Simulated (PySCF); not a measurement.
33S chemical shifts

Level of theory: NMR shieldings at PBE0/pcSseg-1/GIAO, structure optimised with GFN2-xTB, in PySCF (averaged over atoms made equivalent by symmetry, fast rotation or ring inversion, a single conformation, non-relativistic Hamiltonian, in vacuum).

Shieldings were converted by a linear fit to measured shifts: 33S: δ = 158.28 − 0.937σ (rms 33.3 ppm, 20 shifts vs sulfate, solution or neat liquid). A few per cent of atoms miss by over 2 rms, more outside the fitted compound classes.

Task: Give the 33S shifts of `C#CC1=CS[SiH2][C@@H](F)CC1`.

Result: 
```csv
compound,environment,δ (ppm)
C#CC1=CS[SiH2][C@@H](F)CC1,"sulfur bonded to C, Si, in a 7-membered ring",-425
```

Task: Order these by 33S shift, lowest first.
A. [SiH3][C@@H]1CC(=S)O[SiH2]1
B. CC#C[C@@H]1C[Si@@H](F)CC1=S
C. S=C1C[SiH2]C[SiH2]O1
D. COC1=CS[SiH2][SiH2]1

Result: D (-434 ppm, sulfur bonded to C, Si, in a 5-membered ring), A (141 ppm, thione sulfur), C (186 ppm, thione sulfur), B (617 ppm, thione sulfur).

Cost: 5 timed runs behind this (PBE0/pcSseg-1 NMR shielding; inputs of 15 to 19 atoms) took 54 s to 2.2 min of wall time each (median 70 s), on one thread of Arm Neoverse N1. The hosts were shared, so the times are rough.
